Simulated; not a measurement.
Reactions of BGeH₅OSi (`[GeH3][SiH]1BO1`).

Gas-phase electronic energies from the program, PBE0-D4/def2-TZVP geometries. CCSD(T)/CBS adds triple-zeta CCSD(T) − MP2 to the extrapolated MP2 energy (def2 sets, frozen cores). This one scheme is used for every species, atoms too. DFT in def2-TZVPP. Open shells (•) are unrestricted, without spin–orbit coupling. Spin–orbit coupling would lower the free atoms: a little for B, O, Si; clearly for Ge. Bonds to As, Ge, Se are less sure, by a few kJ/mol each and by 10 to 20 or more in all where they break to atoms, as the def2 sets lack core-valence functions. Scalar relativity is left out up to krypton. One conformer a species, not always the lowest.

```csv
reaction,PBE0-D4 (kJ/mol),PBE-D4 (kJ/mol),CCSD/CBS(def2) (kJ/mol),ωB97X-V (kJ/mol),CCSD(T)/CBS(def2) (kJ/mol)
`[GeH3][SiH]1BO1` + `OC1BN1` → `B1O[SiH2]1` + `OC1N[B]1[GeH3]`,15,16,10,12,9
`[GeH3][SiH]1BO1` + `O[AsH2]` → `O[AsH][GeH3]` + `B1O[SiH2]1`,-10,-10,-13,-12,-12
`[GeH3][SiH]1BO1` + CH₃SH → `C[S][GeH3]` + `B1O[SiH2]1`,-18,-15,-24,-24,-23
`[GeH3][SiH]1BO1` + `OC(F)(F)F` → `FC(F)(F)[O][GeH3]` + `B1O[SiH2]1`,1,4,-14,-19,-12
`[GeH3][SiH]1BO1` → B• + Ge• + 5 H• + O• + Si•,2873,2919,2848,2914,2894
`[GeH3][SiH]1BO1` + NH₃ → `N[SiH]1BO1` + GeH₄,-40,-34,-51,-53,-48
`[GeH3][SiH]1BO1` + `COC=O` → `CB1O[SiH]1[GeH3]` + `O=CO`,-105,-104,-99,-95,-100
`[GeH3][SiH]1BO1` → `[GeH3][B]1O[SiH2]1`,19,19,14,16,14
`[GeH3][SiH]1BO1` + `[SiH3]SS` → `S[S][GeH3]` + `[SiH3][SiH]1BO1`,22,21,27,23,26
`[GeH3][SiH]1BO1` + H₂Se → `[GeH3][SeH]` + `B1O[SiH2]1`,-31,-26,-37,-36,-35
```

Largest T1 diagnostic: 0.017, for `B1O[SiH2]1`.

Wall times of runs on species here (3 to 12 atoms): PBE-D4/def2-TZVPP single point (22 runs), 0.4 to 10 s each; wB97X-V/def2-TZVPP single point (22 runs), 0.9 to 21 s each; PBE0-D4/def2-TZVP relaxation (22 runs), 2.4 s to 2.2 min each; PBE0-D4/def2-TZVP vibrational analysis (19 runs), 4.5 s to 3.4 min each. They ran on 2 to 4 threads of various AMD EPYC, Arm Neoverse and Intel Xeon processors (where recorded). Some hosts were shared, so the times are rough. The program was a development build.
